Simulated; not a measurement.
Species: the silver ion Ag7+. Configuration: [Ar] 3d10 4s2 4p5 4d5 (not the ground configuration). All-electron calculation, scalar-relativistic Kohn-Sham, BLYP, spin-polarised, spherical densities, finite nucleus; open shells are filled with parallel spins first (spin-orbit coupling, left out, can overturn this in heavy ions); Fermi nuclear charge, rms radius 4.5454 fm. Program: a radial shooting solver on a logarithmic mesh with Libxc functionals.

Normalised radial functions P(r) = r R(r), r in bohr:

r         4p down
0.002048   0.0029
0.002327   0.0037
0.002645   0.0046
0.003006   0.0058
0.003417   0.0072
0.003883   0.0091
0.004413   0.0114
0.005056   0.0145
0.005747   0.0181
0.006531   0.0227
0.007423   0.0283
0.008437   0.0353
0.009589   0.0438
0.0109     0.0542
0.01239    0.0669
0.01419    0.0832
0.01613    0.1016
0.01833    0.1233
0.02083    0.1487
0.02368    0.1778
0.02691    0.2105
0.03059    0.2465
0.03477    0.2848
0.03983    0.3266
0.04527    0.3645
0.05145    0.3979
0.05848    0.4227
0.06646    0.4342
0.07554    0.4267
0.08585    0.3948
0.09758    0.3337
0.1118     0.2337
0.1271     0.1068
0.1444    -0.0468
0.1641    -0.2162
0.1865    -0.3850
0.212     -0.5316
0.241     -0.6316
0.2739    -0.6618
0.3138    -0.5977
0.3566    -0.4400
0.4053    -0.1958
0.4606     0.1109
0.5236     0.4429
0.595      0.7550
0.6763     1.0031
0.7686     1.1535
0.8806     1.1884
1.001      1.1101
1.138      0.9506
1.293      0.7472
1.469      0.5378
1.67       0.3528
1.898      0.2091
2.157      0.1108
2.472      0.0491
2.809      0.0195
3.193      0.0066
3.629      0.0018

4p down: eigenvalue -169.07 eV, 2 radial nodes at r = 0.139, 0.441 bohr, <r> = 0.941 bohr, 90 % of the charge inside 1.37 bohr.

Time and hardware: the calculation behind this needed 0.19 s of wall time on one thread (processor not recorded).
